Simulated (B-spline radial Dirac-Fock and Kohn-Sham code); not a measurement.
**L-shell conversion coefficients of Bk against transition energy**

These are calculated numbers from a B-spline atomic structure program; the model is a Dirac-Hartree-Slater potential of the neutral atom with a Latter tail (no hole, which puts coefficients of high multipoles low close above an edge), finite nucleus with surface currents. Subshells within 1 keV of threshold and pair formation are left out.

| energy (keV) | E3 | M1 | M2 | M3 | M4 | M5 |
| --- | --- | --- | --- | --- | --- | --- |
| 26.4 | 642000 | 295 | 36100 | 5.55e+06 | 3.04e+08 | 6.14e+09 |
| 34 | 153000 | 139 | 11000 | 1.07e+06 | 4.63e+07 | 1.01e+09 |
| 50 | 17100 | 44.6 | 1850 | 92800 | 2.76e+06 | 5.43e+07 |
| 75.6 | 1670 | 13.3 | 290 | 7480 | 147000 | 2.28e+06 |
| 92 | 563 | 7.50 | 124 | 2370 | 38000 | 513000 |
| 100 | 356 | 5.89 | 86.8 | 1470 | 21600 | 274000 |
| 108 | 234 | 4.71 | 62.7 | 952 | 12900 | 154000 |
| 118 | 144 | 3.65 | 43.3 | 581 | 7200 | 80100 |
| 130 | 85.6 | 2.76 | 29.0 | 341 | 3830 | 39400 |
| 145 | 47.7 | 2.02 | 18.6 | 190 | 1900 | 17800 |
| 177 | 16.7 | 1.14 | 8.39 | 67.0 | 547 | 4330 |
| 200 | 8.91 | 0.806 | 5.22 | 36.2 | 261 | 1860 |
| 251 | 2.85 | 0.425 | 2.22 | 12.0 | 69.5 | 406 |
| 270 | 1.99 | 0.346 | 1.69 | 8.55 | 46.1 | 253 |
| 365 | 0.485 | 0.150 | 0.580 | 2.22 | 9.13 | 38.8 |
| 500 | 0.125 | 0.0630 | 0.202 | 0.609 | 1.94 | 6.40 |
| 589 | 0.0651 | 0.0403 | 0.120 | 0.323 | 0.915 | 2.68 |
| 620 | 0.0536 | 0.0350 | 0.102 | 0.267 | 0.729 | 2.06 |
| 1000 | 0.0105 | 0.00961 | 0.0244 | 0.0505 | 0.105 | 0.220 |
| 1060 | 0.00877 | 0.00821 | 0.0206 | 0.0418 | 0.0842 | 0.172 |
| 1260 | 0.00532 | 0.00514 | 0.0127 | 0.0243 | 0.0454 | 0.0852 |
| 1530 | 0.00316 | 0.00303 | 0.00749 | 0.0135 | 0.0236 | 0.0409 |
| 2000 | 0.00163 | 0.00145 | 0.00368 | 0.00630 | 0.0102 | 0.0161 |
| 2090 | 0.00147 | 0.00128 | 0.00328 | 0.00558 | 0.00892 | 0.0140 |

Question: How fast do they fall between 1530 and 2090 keV?

Answer: As powers of the energy: E3 E^-2.46, M1 E^-2.75, M2 E^-2.65, M3 E^-2.84, M4 E^-3.12, M5 E^-3.45.
